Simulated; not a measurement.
Kr3+, 33 electrons, occupied as [Ar] 3d10 4s2 4p3 (the NIST ground configuration). All-electron calculation, Dirac Kohn-Sham, RPBE, spin-unpolarised, spherical densities, point nucleus; open shells fill j = l - 1/2 first. Program: a radial shooting solver on a logarithmic mesh with Libxc functionals.

Unscreened Slater integrals over Kohn-Sham orbitals (eV). Large and small components are both included.

integral          value
F0(4p3/2,4p3/2)  14.633
F2(4p3/2,4p3/2)  7.7706
F0(4p3/2,4p1/2)  14.749
G2(4p3/2,4p1/2)  7.8238
F0(4p3/2,4s1/2)  15.544
G1(4p3/2,4s1/2)  10.475
F0(4p3/2,3d5/2)  18.894
F2(4p3/2,3d5/2)  4.1658
G1(4p3/2,3d5/2)  1.4017
G3(4p3/2,3d5/2)  1.3096
F0(4p1/2,4p1/2)  14.870
F0(4p1/2,4s1/2)  15.690
G1(4p1/2,4s1/2)  10.658
F0(4p1/2,3d5/2)  19.171
G3(4p1/2,3d5/2)  1.3588
F0(4s1/2,4s1/2)  16.689
F0(4s1/2,3d5/2)  21.174
G2(4s1/2,3d5/2)  1.8604
F0(3d5/2,3d5/2)  44.916
F2(3d5/2,3d5/2)  21.621
F4(3d5/2,3d5/2)  13.626

Run time: the run behind this took 0.15 s of wall time on one thread of Arm Neoverse N1. The host was shared, so the time is rough.
